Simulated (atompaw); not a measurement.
## Reading a pseudo-wave (Cf (Z = 98))

Columns: radius, all-electron u(r) and pseudo u(r) of the 6s shell (level -56.57 eV) of californium in the configuration [Xe] 4f14 5d10 5f10 6s2 6p6 6d0 7s2 7p0; LDA (PW92), scalar-relativistic, PAW (atompaw) scheme, atompaw 4.2.0.5.

| r (bohr) | all-electron | pseudo |
| --- | --- | --- |
| 0.115 | -0.2485 | 0.2318 |
| 0.231 | 0.4104 | 0.4548 |
| 0.346 | -0.1530 | 0.6554 |
| 0.462 | -0.5834 | 0.8289 |
| 0.577 | -0.4266 | 0.9667 |
| 0.692 | 0.0194 | 1.0673 |
| 0.808 | 0.4753 | 1.1307 |
| 0.923 | 0.8055 | 1.1574 |
| 1.038 | 0.9930 | 1.1515 |
| 1.154 | 1.0621 | 1.1169 |
| 1.269 | 1.0466 | 1.0585 |
| 1.385 | 0.9787 | 0.9793 |
| 1.500 | 0.8839 | 0.8839 |
| 1.615 | 0.7783 | 0.7783 |
| 1.731 | 0.6717 | 0.6717 |
| 1.846 | 0.5722 | 0.5722 |
| 1.962 | 0.4813 | 0.4813 |
| 2.077 | 0.4019 | 0.4019 |
| 2.192 | 0.3332 | 0.3332 |
| 2.308 | 0.2742 | 0.2742 |
| 2.423 | 0.2249 | 0.2249 |
| 2.538 | 0.1838 | 0.1838 |
| 2.654 | 0.1494 | 0.1494 |
| 2.769 | 0.1213 | 0.1213 |
| 2.885 | 0.0981 | 0.0981 |
| 3.000 | 0.0793 | 0.0793 |

Q: How many radial nodes do the two functions have?

A: The all-electron 6s function has n − l − 1 = 5 (the table is too coarse to show those close to the nucleus); the pseudo-wave has 0, since the states of the same l below it are removed with the core.

Q: At about which radius was the pseudo-wave matched?

A: 1.45 bohr, where the columns begin to agree (steps of 0.12 bohr).

Q: Is the pseudo-wave norm-conserving?

A: No, it belongs to a PAW set: the norm inside the radius is not constrained, and the difference is carried by the augmentation charge.

The atompaw run behind this took 14 s of wall time on one thread (processor not recorded).
